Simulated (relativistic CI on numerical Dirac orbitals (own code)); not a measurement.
# Radial parameters of Np LXXI

Computed by Dirac-Coulomb-Breit CI, KLI orbitals optimised for each configuration, a model potential for QED, unscaled Slater integrals (own radial code, finite nucleus).

Slater integrals F^k, G^k are unscaled and averaged over j, outside the closed core [Ne]; ζ comes from projecting the Hamiltonian with its Breit term on Σ l·s of the shell.

- 3s²3p⁶3d⁵: F^2(3d,3d) = 798860, F^4(3d,3d) = 516220, ζ(3d) = 680520 cm⁻¹; <r>(3d) = 0.1279, <r^2>(3d) = 0.01895 (bohr units).
- 3s²3p⁵3d⁶: ζ(3p) = 5.4969e+06, F^2(3d,3d) = 798110, F^4(3d,3d) = 515710, F^2(3p,3d) = 692660, G^1(3p,3d) = 734670, G^3(3p,3d) = 490030, ζ(3d) = 676710 cm⁻¹; <r>(3p) = 0.141, <r^2>(3p) = 0.02319, <r>(3d) = 0.128, <r^2>(3d) = 0.01898 (bohr units).
- 3s²3p⁴3d⁷: F^2(3p,3p) = 681720, ζ(3p) = 5.4957e+06, F^2(3d,3d) = 797340, F^4(3d,3d) = 515180, F^2(3p,3d) = 692320, G^1(3p,3d) = 734730, G^3(3p,3d) = 489950, ζ(3d) = 672920 cm⁻¹; <r>(3p) = 0.1411, <r^2>(3p) = 0.02322, <r>(3d) = 0.1281, <r^2>(3d) = 0.01901 (bohr units).

**Question.** Give the Racah parameters of the d shell in 3s²3p⁶3d⁵.

**Answer.** B = F²/49 − 5F⁴/441 = 10450 cm⁻¹ and C = 35F⁴/441 = 40970 cm⁻¹.

Averages of the first 10 configurations, taken without configuration mixing, which lowers the lowest level and can move excited configurations by several eV; other configurations of the list can lie among them:

```json
{"Configuration": "3s²3p⁶3d⁵", "Parity": "even", "States": "252", "Average energy above the lowest level (eV)": "431.6"}
{"Configuration": "3s²3p⁵3d⁶", "Parity": "odd", "States": "1260", "Average energy above the lowest level (eV)": "1347.0"}
{"Configuration": "3s²3p⁴3d⁷", "Parity": "even", "States": "1800", "Average energy above the lowest level (eV)": "2273.7"}
{"Configuration": "3s3p⁶3d⁶", "Parity": "even", "States": "420", "Average energy above the lowest level (eV)": "2366.0"}
{"Configuration": "3p⁶3d⁷", "Parity": "even", "States": "120", "Average energy above the lowest level (eV)": "4315.6"}
{"Configuration": "3s3p⁵3d⁷", "Parity": "odd", "States": "1440", "Average energy above the lowest level (eV)": "3279.2"}
{"Configuration": "3s²3p⁶3d⁴4s", "Parity": "even", "States": "420", "Average energy above the lowest level (eV)": "3617.7"}
{"Configuration": "3s²3p⁶3d⁴4p", "Parity": "odd", "States": "1260", "Average energy above the lowest level (eV)": "4008.8"}
{"Configuration": "3s²3p⁴3d⁶4s", "Parity": "even", "States": "6300", "Average energy above the lowest level (eV)": "5434.3"}
{"Configuration": "3s²3p⁵3d⁵4s", "Parity": "odd", "States": "3024", "Average energy above the lowest level (eV)": "4520.3"}
```

The calculation behind this needed 3.1 s on one thread (processor not recorded).
